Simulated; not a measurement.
Ni XIX, configuration [Ne]. Calculated with a radial shooting solver on a logarithmic mesh with Libxc functionals: non-relativistic Kohn-Sham, revPBE, spin-unpolarised, spherical densities, point nucleus.

Normalised radial functions P(r) = r R(r), r in bohr:

```
   r/bohr * 2s, o 2p (the largest magnitude, 2.14, reaches the edge; | marks zero, & curves that meet)
 0.001967                             o *
 0.002403                             o  *
 0.002911                             o  *
 0.003528                             o   *
 0.004309                             o   *
 0.005221                             o    *
 0.006326                             o     *
 0.007726                             o      *
 0.009362                             |o      *
  0.01134                             |o       *
  0.01385                             |o         *
  0.01679                             | o         *
  0.02034                             |  o         *
  0.02484                             |   o        *
   0.0301                             |    o       *
  0.03648                             |      o     *
  0.04455                             |        o *
  0.05398                             |       *   o
  0.06541                             |  *           o
  0.07989                           * |                 o
   0.0968                    *        |                    o
   0.1182             *               |                       o
   0.1433       *                     |                         o
   0.1736   *                         |                          o
    0.212  *                          |                        o
   0.2569    *                        |                     o
   0.3113         *                   |                o
   0.3802               *             |           o
   0.4606                     *       |      o
   0.5582                         *   |  o
   0.6817                           * |o
    0.826                             &
```

2s: eigenvalue -1605.0 eV, 1 radial node at r = 0.0741 bohr, <r> = 0.244 bohr, 90 % of the charge inside 0.375 bohr. 2p: eigenvalue -1489.3 eV, 0 radial nodes, <r> = 0.212 bohr, 90 % of the charge inside 0.345 bohr.

Timing: the run behind this needed 0.06 s of wall time on one thread (processor not recorded).
